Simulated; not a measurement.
Neutral radium inside a hard spherical wall (all orbitals vanish at R), configuration held at [Rn] 7s2 and not refilled when levels cross. All-electron calculation, scalar-relativistic Kohn-Sham, LDA (Slater exchange, Perdew-Wang correlation), spin-polarised, spherical densities, finite nucleus; Fermi nuclear charge, rms radius 5.7211 fm. Program: a radial shooting solver on a logarithmic mesh with Libxc functionals. Eigenvalues in eV for spin up, with the zero of energy where the potential of the charges vanishes at infinity; a dash marks a level that is unbound or too diffuse for the functional's potential to be trusted. A positive occupied level is held by the wall or, in an anion where self-interaction has pushed it up, behind a barrier. The pressure on the wall is -dE/dV.

R (bohr)  E (hartree)  kinetic (hartree)    e(5d)    e(6s)    e(6p)   e(7s)  e(6d, empty)  e(7p, empty)  pressure (GPa)
free      -24950.2139          28804.452  -69.276  -35.144  -16.713  -3.419        -1.437        -1.060               0
20        -24950.2139          28804.452  -69.276  -35.144  -16.713  -3.419        -1.437        -1.058        < 0.0001
15        -24950.2138          28804.452  -69.271  -35.138  -16.707  -3.414        -1.430        -1.027        0.000487
12        -24950.2130          28804.461  -69.209  -35.078  -16.649  -3.367        -1.371        -0.869          0.0129
10        -24950.2086          28804.497  -68.996  -34.871  -16.450  -3.188        -1.171        -0.438           0.111
7         -24950.1403          28804.864  -67.582  -33.523  -15.185  -1.532         0.280         2.686            3.09
3.5       -24947.2539          28816.682  -51.705  -20.311   -1.533  34.678        21.397        52.841             788
2.5       -24936.0219          28856.297  -25.430    7.054   33.329  128.10        72.948        163.55            9470
2         -24912.6399          28933.694    8.046   56.802   96.928  275.56        157.08        329.26           47000

Timing: 9 timed runs behind this took 0.25 to 0.36 s of wall time each (median 0.32 s), on one thread (processor not recorded).
